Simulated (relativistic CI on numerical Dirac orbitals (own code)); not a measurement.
# Line list: Electric-dipole lines, Th⁷⁰⁺

These numbers are calculated, not measured: Dirac-Coulomb-Breit CI, separate exchange-only KLI orbitals for each configuration, model QED (radiative potential, 1s self-energy scaled to tabulated hydrogen-like ionisation energies), unscaled Slater integrals (own radial code, finite nucleus).

Configuration list (outside the closed core [Ne]): 3s2 3p6 3d2, 3s2 3p5 3d3, 3s 3p6 3d3, 3s2 3p6 3d 4s, 3s2 3p6 3d 4p, 3s2 3p6 3d 4d, 3s2 3p5 3d2 4s, 3s2 3p6 3d 4f, 3s2 3p5 3d2 4p, 3s2 3p5 3d2 4d, 3s2 3p6 4s2, 3p6 3d4, 3p5 3d5, 3p5 3d4 4s. Double excitations out of closed p, d and f shells are left out; levels of such configurations are missing from the list, as are those of other unlisted configurations, and high levels can miss mixing partners. These lack a partner that the ground configuration has and come out too high: 3s2 3p5 3d2 4p, 3s2 3p5 3d2 4d.

```tsv
λ vac (Å)	Lower	Upper	A (s⁻¹)	gf	Branching (%)
3.4050	3s2 3p6 3d2 3F_2 [1]	3s2 3p5 3d2 4s 3G°_3 [192]	8.14e+13	9.90e-01	99.8
3.4076	3s2 3p6 3d2 3F_2 [1]	3s2 3p5 3d2 4s 3F°_2 [191]	6.91e+13	6.01e-01	99.7
9.4175	3s2 3p6 3d2 3F_2 [1]	3s2 3p5 3d3 3D°_1 [83]	2.46e+13	9.79e-01	72.7
9.4565	3s2 3p6 3d2 3F_3 [3]	3s2 3p5 3d3 1G°_4 [92]	5.36e+12	6.47e-01	19.7
9.4992	3s2 3p6 3d2 3F_3 [3]	3s2 3p5 3d3 3F°_3 [91]	9.63e+12	9.12e-01	47.5
9.5108	3s2 3p6 3d2 3P_2 [4]	3s2 3p5 3d3 3S°_1 [93]	2.11e+13	8.60e-01	72.5
9.5152	3s2 3p6 3d2 1G_4 [5]	3s2 3p5 3d3 1F°_3 [95]	1.90e+13	1.80e+00	91.7
9.5564	3s2 3p6 3d2 3P_1 [6]	3s2 3p5 3d3 3D°_2 [94]	1.46e+13	1.00e+00	69.7
9.5581	3s2 3p6 3d2 3F_3 [3]	3s2 3p5 3d3 3D°_2 [90]	1.86e+13	1.27e+00	92.3
9.5876	3s2 3p6 3d2 1G_4 [5]	3s2 3p5 3d3 1G°_4 [92]	2.18e+13	2.70e+00	80.2
9.5993	3s2 3p6 3d2 3F_4 [11]	3s2 3p5 3d3 3D°_3 [111]	1.24e+13	1.20e+00	68.8
9.5995	3s2 3p6 3d2 3P_2 [4]	3s2 3p5 3d3 3F°_3 [91]	1.06e+13	1.02e+00	52.0
9.6366	3s2 3p6 3d2 3F_4 [11]	3s2 3p5 3d3 3F°_4 [110]	1.63e+13	2.04e+00	99.9
9.6385	3s2 3p6 3d2 3F_4 [11]	3s2 3p5 3d3 3G°_5 [109]	1.57e+13	2.40e+00	99.7
9.7732	3s2 3p6 3d2 3F_2 [1]	3s2 3p5 3d3 3F°_2 [82]	1.36e+13	9.73e-01	99.9
10.239	3s2 3p5 3d3 3I°_7 [40]	3s 3p6 3d3 3H_6 [139]	1.56e+13	3.19e+00	58.7
10.242	3s2 3p5 3d3 3H°_6 [19]	3s 3p6 3d3 3G_5 [120]	1.59e+13	2.76e+00	59.4
10.290	3s2 3p5 3d3 3G°_5 [20]	3s 3p6 3d3 3G_4 [119]	1.25e+13	1.79e+00	47.3
10.294	3s2 3p5 3d3 3F°_3 [10]	3s 3p6 3d3 3D_2 [97]	1.84e+13	1.46e+00	68.6
10.313	3s2 3p5 3d3 5G°_4 [15]	3s 3p6 3d3 5F_3 [116]	1.42e+13	1.58e+00	53.4
20.229	3s2 3p6 3d2 3F_3 [3]	3s2 3p5 3d3 3F°_3 [62]	1.90e+12	8.16e-01	63.2
20.322	3s2 3p6 3d2 1G_4 [5]	3s2 3p5 3d3 1F°_3 [69]	3.05e+12	1.32e+00	96.1
20.334	3s2 3p6 3d2 3F_4 [11]	3s2 3p5 3d3 3D°_3 [79]	3.17e+12	1.38e+00	92.2
20.402	3s2 3p6 3d2 3P_2 [4]	3s2 3p5 3d3 3D°_2 [66]	2.31e+12	7.21e-01	78.6
20.448	3s2 3p6 3d2 3F_3 [3]	3s2 3p5 3d3 3D°_2 [60]	2.27e+12	7.13e-01	86.2
20.588	3s2 3p6 3d2 3F_2 [1]	3s2 3p5 3d3 3F°_2 [33]	2.62e+12	8.31e-01	99.4
20.673	3s2 3p6 3d2 1G_4 [5]	3s2 3p5 3d3 1G°_4 [65]	3.00e+12	1.73e+00	89.3
20.695	3s2 3p6 3d2 3F_2 [1]	3s2 3p5 3d3 3G°_3 [32]	2.05e+12	9.23e-01	98.9
20.924	3s2 3p6 3d2 3F_4 [11]	3s2 3p5 3d3 3F°_4 [77]	2.67e+12	1.58e+00	98.8
21.418	3s2 3p6 3d2 1G_4 [5]	3s2 3p5 3d3 1H°_5 [58]	1.07e+12	8.06e-01	99.2
```

Terms are leading LS components. Brackets give the number of a level in order of energy, since labels repeat. The list gives strong lines, with weight on those to low levels, without lines whose two gauges differ by over a factor of 2.5, among the lowest 200 of 1552 levels, so that lines to higher ones, which can be the strongest, are missing. Levels whose partners in the same complex of configurations lie outside the list can be far off, and so can their lines. Rates are taken at the computed energies, electric ones in the length gauge.

At this charge energies of transitions that change n are usually good to better than 1 %, and those within a shell (Δn = 0) to a few per cent.

LS names give the leading component of a level, which can be under half, so a name can repeat, a term be missing and a line seem to break the LS rules.

Run time: the calculation behind this took 1.6 s (wall time) on one thread of Arm Neoverse N1. The host was shared with other jobs, which can slow a run.
